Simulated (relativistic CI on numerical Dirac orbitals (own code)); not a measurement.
**Electric-dipole lines of Cn LXXVI**

These numbers are calculated, not measured: Dirac-Coulomb-Breit CI, orbitals from a KLI potential per configuration, QED by a radiative potential, unscaled Slater integrals (own radial code, finite nucleus).

Configuration list (outside the closed core [Ar] 3d10): 4s²4p⁶4d, 4s²4p⁶4f, 4s²4p⁵4d², 4s²4p⁵4d4f, 4s4p⁶4d², 4s4p⁶4d4f, 4s²4p⁶5s, 4s²4p⁶5p, 4p⁶4d³, 4p⁵4d⁴, 4p⁵4d³4f, 4s4p⁶4f², 4s4p⁵4f³, 4p⁶4f³. Double excitations out of closed p, d and f shells are left out; levels of such configurations are missing from the list, as are those of other unlisted configurations, and high levels can miss mixing partners.

```tsv
λ vac (nm)	Lower	Upper	A (s⁻¹)	E lower (eV)	E upper (eV)
0.97474	4s²4p⁶4d ²D3/2 [1]	4s²4p⁵4d² ²D°3/2 [110]	7.34e+13	0.00	1271.97
0.97852	4s²4p⁶4d ²D5/2 [2]	4s²4p⁵4d² ²P°3/2 [118]	4.73e+13	163.82	1430.89
0.98076	4s²4p⁶4d ²D5/2 [2]	4s²4p⁵4d² ²F°7/2 [117]	4.74e+13	163.82	1427.99
0.98135	4s²4p⁶4f ²F°7/2 [24]	4s²4p⁵4d4f ²G9/2 [156]	4.16e+13	572.39	1835.80
0.98364	4s²4p⁶4d ²D5/2 [2]	4s²4p⁵4d² ²D°5/2 [116]	4.81e+13	163.82	1424.28
0.98394	4s²4p⁶4f ²F°7/2 [24]	4s²4p⁵4d4f ²F7/2 [155]	4.28e+13	572.39	1832.47
1.0574	4s²4p⁵4d² ²H°11/2 [13]	4s4p⁶4d² ²G9/2 [131]	3.06e+13	471.67	1644.19
1.0582	4s²4p⁵4d² ²G°7/2 [6]	4s4p⁶4d² ⁴F5/2 [120]	3.49e+13	308.64	1480.33
1.0587	4s²4p⁵4d² ⁴D°3/2 [3]	4s4p⁶4d² ⁴F3/2 [119]	2.13e+13	300.27	1471.32
1.0617	4s²4p⁵4d² ⁴G°9/2 [9]	4s4p⁶4d² ⁴F7/2 [128]	3.04e+13	463.47	1631.27
1.0621	4s²4p⁵4d² ⁴G°11/2 [25]	4s4p⁶4d² ⁴F9/2 [145]	3.00e+13	626.40	1793.71
2.2630	4s²4p⁶4d ²D3/2 [1]	4s²4p⁶4f ²F°5/2 [23]	8.63e+12	0.00	547.87
2.3245	4s²4p⁵4d² ⁴F°5/2 [5]	4s²4p⁵4d4f ⁴G7/2 [45]	2.95e+12	307.38	840.75
2.3405	4s²4p⁵4d² ²G°7/2 [6]	4s²4p⁵4d4f ²H9/2 [44]	3.72e+12	308.64	838.38
2.3704	4s²4p⁵4d² ²H°11/2 [13]	4s²4p⁵4d4f ²I13/2 [73]	2.97e+12	471.67	994.73
2.3906	4s²4p⁶4d ²D5/2 [2]	4s²4p⁵4d² ²D°5/2 [33]	7.53e+12	163.82	682.47
2.4078	4s²4p⁶4d ²D5/2 [2]	4s²4p⁵4d² ²P°3/2 [32]	5.59e+12	163.82	678.75
2.4306	4s²4p⁶4d ²D3/2 [1]	4s²4p⁵4d² ²D°3/2 [21]	5.55e+12	0.00	510.09
2.4857	4s²4p⁶4d ²D5/2 [2]	4s²4p⁵4d² ²F°7/2 [31]	3.34e+12	163.82	662.61
2.5301	4s²4p⁶4f ²F°5/2 [23]	4s²4p⁵4d4f ²G7/2 [86]	7.17e+12	547.87	1037.90
```

Terms are leading LS components. Brackets give the number of a level in order of energy, since labels repeat. The list gives strong lines, with weight on those to low levels, without lines whose two gauges differ by over a factor of 2.5, among the lowest 200 of 2140 levels, so that lines to higher ones, which can be the strongest, are missing. Levels whose partners in the same complex of configurations lie outside the list can be far off, and so can their lines. Rates are taken at the computed energies, electric ones in the length gauge.

At this charge energies of transitions that change n are usually good to better than 1 %, and those within a shell (Δn = 0) to a few per cent.

LS names give the leading component of a level, which can be under half, so a name can repeat, a term be missing and a line seem to break the LS rules.

Cost: the run behind this took 2.4 s of wall time on one thread of Arm Neoverse N1. The host was shared, so the time is rough.
